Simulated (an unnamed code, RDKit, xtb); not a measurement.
Molecule: dibromo(chloro)borane, sum formula BBr₂Cl (charge 0, singlet). SMILES: ClB(Br)Br

Atoms: B1, Cl2, Br3, Br4. Bonds: B1-Cl2, B1-Br3, B1-Br4.

Optimised bond lengths (Å) and angles (degrees) at several levels: GFN-FF with xtb; UFF with RDKit; GFN1-xTB with xtb; GFN2-xTB with xtb; B3LYP-D3(BJ)/def2-TZVP with the unnamed code.

| coordinate | GFN-FF | UFF | GFN1-xTB | GFN2-xTB | B3LYP-D3(BJ)/def2-TZVP |
|---|---|---|---|---|---|
| B1-Cl2 | 1.731 | 1.843 | 1.735 | 1.723 | (withheld) |
| B1-Br3 | 1.976 | 1.999 | 1.945 | 1.879 | (withheld) |
| Cl2-B1-Br3 | 118.5 | 120.0 | 120.1 | 121.0 | 120.0 |
| Br3-B1-Br4 | 123.0 | 120.0 | 119.9 | 118.1 | 119.9 |

Question: Fill in the missing entries.

Answer: 
- B1-Cl2, B3LYP-D3(BJ)/def2-TZVP: 1.740
- B1-Br3, B3LYP-D3(BJ)/def2-TZVP: 1.910
